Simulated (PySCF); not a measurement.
From r²SCAN to CCSD(T): MB along the halogens

r²SCAN and CCSD(T) in PySCF with def2-TZVPP on every atom (core potentials on I, At), for the lowest determinant that a PBE0 search found; no spin–orbit coupling.

| molecule | state (unpaired electrons) | r²SCAN Re (Å) | r²SCAN ωe (cm⁻¹) | r²SCAN De (eV) | CCSD(T) Re (Å) | CCSD(T) ωe (cm⁻¹) | CCSD(T) De (eV) |
| --- | --- | --- | --- | --- | --- | --- | --- |
| BF | singlet (closed shell) | 1.267 | 1397 | 7.83 | 1.273 | 1396 | 7.70 |
| BCl | singlet (closed shell) | 1.724 | 827 | 5.35 | ? | ? | ? |
| BBr | singlet (closed shell) | 1.901 | 672 | 4.63 | 1.897 | 691 | 4.46 |
| BI | singlet (closed shell) | 2.140 | 572 | 3.79 | 2.128 | 586 | 3.65 |
| BAt | singlet (closed shell) | 2.239 | 532 | 3.46 | 2.228 | 544 | 3.35 |

Question: Estimate the CCSD(T) values of BCl by adding the mean shift from r²SCAN to CCSD(T) of the other rows, and compare with the calculation.

Answer: The mean shifts are -0.5 pm, +11 cm⁻¹ and -0.14 eV, which give 1.719 Å, 838 cm⁻¹ and 5.21 eV. CCSD(T)/def2-TZVPP gives Re = 1.724 Å, ωe = 842 cm⁻¹, De = 5.17 eV.

Question: What are the mean differences of r²SCAN from CCSD(T) over the whole series?

Answer: Re +0.4 pm, ωe -12 cm⁻¹, De +0.15 eV.

In a basis of this size CCSD(T) is itself not converged; it tends to give bonds that are too long and too weak.

Correlated steps freeze the inner cores (2 to 10 orbitals); shallow outer-core shells are correlated. These are scalar-relativistic numbers at best; spin–orbit coupling would shift them, the dissociation energy most. Where the molecule has an RHF reference, its open-shell atoms are computed with UHF.
